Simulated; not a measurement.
Cm2+, 94 electrons, occupied as [Rn] 5f7 7p1 (not the ground configuration). All-electron calculation, scalar-relativistic Kohn-Sham, r2SCAN, spin-polarised, spherical densities, finite nucleus; open shells are filled with parallel spins first (spin-orbit coupling, left out, can overturn this in heavy ions); meta-GGA in the generalised Kohn-Sham scheme; Fermi nuclear charge, rms radius 5.8153 fm. Program: a radial shooting solver on a logarithmic mesh with Libxc functionals.

Local quantities along the radius. ELF = 1/(1 + alpha^2) is the electron localisation function; alpha = (tau - tau_W)/tau_unif compares the Pauli kinetic energy density with that of the uniform gas (summed over spins); 4 pi r^2 rho is in e/bohr. tau is taken from the large components.

r (bohr),ELF,alpha,4 pi r^2 rho
0.0007189,1.000,0.01759,18.17
0.0008436,1.000,0.01882,22.33
0.00099,1.000,0.02031,27.32
0.001162,1.000,0.02214,33.25
0.001363,0.999,0.02440,40.21
0.001613,0.999,0.02740,48.71
0.001893,0.999,0.03105,57.97
0.002221,0.999,0.03579,68.33
0.002606,0.998,0.04205,79.62
0.003059,0.997,0.05048,91.56
0.003589,0.996,0.06213,103.7
0.004212,0.994,0.07864,115.4
0.004943,0.990,0.1027,125.8
0.005801,0.981,0.1388,134.0
0.006807,0.964,0.1944,139.2
0.007988,0.926,0.2820,140.7
0.009374,0.850,0.4205,138.6
0.01109,0.706,0.6455,133.2
0.01301,0.530,0.9409,127.2
0.01527,0.391,1.249,123.2
0.01792,0.336,1.407,124.3
0.02103,0.373,1.297,132.8
0.02468,0.490,1.021,148.7
0.02896,0.630,0.7657,168.2
0.03399,0.724,0.6170,184.8
0.03988,0.744,0.5865,191.3
0.0468,0.679,0.6882,184.2
0.05493,0.524,0.9525,167.9
0.06446,0.376,1.287,153.6
0.07564,0.364,1.323,153.1
0.08948,0.507,0.9857,168.5
0.105,0.661,0.7165,183.9
0.1232,0.701,0.6528,181.1
0.1446,0.587,0.8387,155.9
0.1697,0.371,1.303,126.3
0.1991,0.324,1.444,115.9
0.2337,0.513,0.9747,127.2
0.2742,0.688,0.6728,136.5
0.3218,0.704,0.6477,122.3
0.3777,0.559,0.8886,89.36
0.4432,0.337,1.401,60.08
0.5201,0.334,1.412,47.46
0.6103,0.550,0.9042,45.16
0.722,0.647,0.7382,40.90
0.8472,0.569,0.8700,32.28
0.9942,0.456,1.092,23.56
1.167,0.442,1.123,17.55
1.369,0.527,0.9467,13.44
1.607,0.592,0.8303,9.675
1.886,0.551,0.9035,6.025
2.213,0.359,1.337,3.130
2.597,0.112,2.814,1.401
3.047,0.041,4.818,0.6629
3.576,0.101,2.984,0.4398
4.196,0.327,1.434,0.3495
4.964,0.403,1.216,0.2330
5.825,0.284,1.589,0.1162
6.836,0.111,2.830,0.04025
8.022,0.022,6.696,0.009326
9.414,0.002,21.39,0.001387
11.05,0.000,95.05,0.0001262

On this mesh the ELF has minima near r = 0.018, 0.076, 0.20, 0.52, 1.2, 3.0 bohr, which separate the shells, and maxima near 0.040 (0.74), 0.12 (0.70), 0.32 (0.70), 0.72 (0.65), 1.6 (0.59), 5.0 (0.40).

Cost: the calculation behind this took 0.36 s on one thread (processor not recorded).
